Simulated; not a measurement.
One geometry of [closo-1-(CN)B8H7]2- (CH7B8N²⁻), several levels of theory.

```yaml
crystal:
  periodic: [false, false, false]
  atoms:
    - {symbol: B, position_ang: [0.618887, 0.007217, 1.119514]}
    - {symbol: B, position_ang: [-0.998805, -0.000148, 1.097935]}
    - {symbol: B, position_ang: [-0.125333, 0.804194, -1.563976]}
    - {symbol: B, position_ang: [-0.118062, -0.817814, -1.557501]}
    - {symbol: B, position_ang: [-0.170749, 1.263610, 0.089399]}
    - {symbol: B, position_ang: [-0.159428, -1.264407, 0.099516]}
    - {symbol: B, position_ang: [1.112810, 0.002832, -0.522845]}
    - {symbol: B, position_ang: [-1.400845, -0.008640, -0.569619]}
    - {symbol: C, position_ang: [1.574361, 0.016505, 2.325937]}
    - {symbol: N, position_ang: [2.293482, 0.023886, 3.247747]}
    - {symbol: H, position_ang: [-1.795478, -0.000059, 2.014140]}
    - {symbol: H, position_ang: [-0.113761, 1.609034, -2.478055]}
    - {symbol: H, position_ang: [-0.099241, -1.629817, -2.465100]}
    - {symbol: H, position_ang: [-0.182236, 2.446779, 0.389550]}
    - {symbol: H, position_ang: [-0.160312, -2.445203, 0.409089]}
    - {symbol: H, position_ang: [2.309450, 0.007223, -0.760178]}
    - {symbol: H, position_ang: [-2.584751, -0.015192, -0.875564]}
basis:
  gaussian: {orbitals: def2-TZVPD, initial_orbitals: start.molden}
total_charge: -2
hamiltonian: {xc: lda}
scf: {omitted_lower_state_checks: [starts]}
output: {orbitals: {seedname: orbitals}}
```

The file start.molden holds the orbitals of an earlier run on this structure, at another level or in another basis.

```sh
$ dft run in.yaml --threads 4 --pin off --events-out ev --progress --plain --max-ram 4787MiB
```

Output, abridged:

```
Functional definition: SPW92
2030 factors; their error is unknown
mean field evaluation 1: about -7972.7124 eV, gradient 4.5e1 eV
mean field evaluation 2: about -7973.4930 eV, gradient 9.3e-1 eV
mean field evaluation 4: about -7973.4659 eV, gradient 3.8e-1 eV
mean field evaluation 8: about -7973.4662 eV, gradient 1.3e-5 eV
mean field -7973.46618700 eV, -293.0194777628 hartree, gradient 1.3e-5 eV, S^2 0.000000; 0 other end points of the search recorded, 0 dependent functions left out
reference -7973.46626607 eV, -293.0194806687 hartree; 31, 31 occupied and 402, 402 virtual orbitals, 2030 factors
Total energy: -7973.46626607 eV, -293.0194806687 hartree
Checks for a lower state left out: starts
```

Run time 4.2 s (4 threads of INTEL XEON PLATINUM 8581C on a shared host), peak host memory 0.77 GiB.

First input, but with `hamiltonian: {xc: {name: BLYP}, dispersion: d4}` (abridged; 7.5 s):

```
Functional definition: BLYP
mean field -8050.93155778 eV, -295.8662776309 hartree, gradient 8.3e-5 eV, S^2 0.000000
Total energy: -8052.41122480 eV, -295.9206543911 hartree
Checks for a lower state left out: starts
```

As the first input, with `hamiltonian: {xc: pbe, dispersion: d4}`, `output: {forces: true, orbitals: {seedname: orbitals}}` (abridged; 8 s):

```
Functional definition: PBE
mean field -8044.06659757 eV, -295.6139949964 hartree, gradient 1.6e-5 eV, S^2 0.000000
Total energy: -8044.74334643 eV, -295.6388650583 hartree
Atom 0 force     0.173859     0.001514     0.238930 eV/Å
Atom 1 force    -0.069818    -0.000029     0.028396 eV/Å
Atom 2 force     0.004837    -0.000606    -0.038746 eV/Å
Atom 3 force     0.004827    -0.000007    -0.038789 eV/Å
Atom 4 force    -0.017782     0.095360     0.013922 eV/Å
Atom 5 force    -0.016688    -0.095612     0.014571 eV/Å
Atom 6 force     0.096539     0.000204    -0.082959 eV/Å
Atom 7 force    -0.091401    -0.000404    -0.045690 eV/Å
Atom 8 force    -0.661789    -0.005860    -0.832051 eV/Å
Atom 9 force     0.525074     0.004833     0.669952 eV/Å
Atom 10 force     0.058162     0.000092    -0.046335 eV/Å
Atom 11 force    -0.001236    -0.050706     0.051769 eV/Å
Atom 12 force    -0.001680     0.051112     0.051320 eV/Å
Atom 13 force     0.001019    -0.068742    -0.006125 eV/Å
Atom 14 force     0.000408     0.068703    -0.006715 eV/Å
Atom 15 force    -0.060886    -0.000175     0.013450 eV/Å
Atom 16 force     0.056556     0.000322     0.015099 eV/Å
Dipole moment:    -0.004601     0.000250     0.092663 e Å
Checks for a lower state left out: starts
```

First input, but with `gaussian: {orbitals: STO-3G}`, `hamiltonian: {xc: hf}` (abridged; 0.3 s):

```
Functional definition: HF
mean field -7890.86210406 eV, -289.9838337056 hartree, gradient 7.9e-5 eV, S^2 0.000000
Total energy: -7890.86210406 eV, -289.9838337056 hartree
Checks for a lower state left out: starts
```

First input, but with `hamiltonian: {xc: pbe0, dispersion: d4}` (abridged; 16 s):

```
Functional definition: PBE0
mean field -8045.56675301 eV, -295.6691246920 hartree, gradient 1.5e-5 eV, S^2 0.000000
Total energy: -8046.14187055 eV, -295.6902598720 hartree
Checks for a lower state left out: starts
```

As the first input, with `gaussian: {orbitals: def2-SVPD, initial_orbitals: start.molden}`, `hamiltonian: {xc: pbe}`, `correlation: {method: rpa}` and without the key `output` (abridged; 8.5 s):

```
Functional definition: PBE
mean field -8036.10403062 eV, -295.3213760583 hartree, gradient 1.9e-6 eV, S^2 0.000000
10 core orbitals not correlated: weight in the atoms' cores, before any rotation towards them, 1.000 or more for the frozen orbitals, at most 0.000 for the correlated occupied ones
Total energy: -8036.11843056 eV, -295.3219052463 hartree
Checks for a lower state left out: starts
```

First input, but with `hamiltonian: {xc: {name: B3LYP}, dispersion: d4}` (abridged; 12 s):

```
Functional definition: B3LYP
mean field -8056.15786797 eV, -296.0583409880 hartree, gradient 6.8e-5 eV, S^2 0.000000
Total energy: -8057.25171172 eV, -296.0985390043 hartree
Checks for a lower state left out: starts
```

Geometry: PBE0-D4/def2-SVPD.

B3LYP takes the VWN-RPA correlation. Correlated methods freeze 10 core orbitals. A multiply charged anion in the gas phase is held together partly by the finite basis. At LDA (SPW92)/def2-TZVPD, BLYP-D4/def2-TZVPD, PBE-D4/def2-TZVPD, HF/STO-3G and others the highest occupied level of the charge -2 singlet lies above zero (up to 3.73 eV). In Hartree–Fock with STO-3G the lack of diffuse functions raises the level. The electron is either unbound and held by the finite basis, or the level is raised by self-interaction error.

Hardware for the timed runs behind this: 4 threads of Intel Xeon Platinum 8581C. The machines were shared, and the program was a development build.
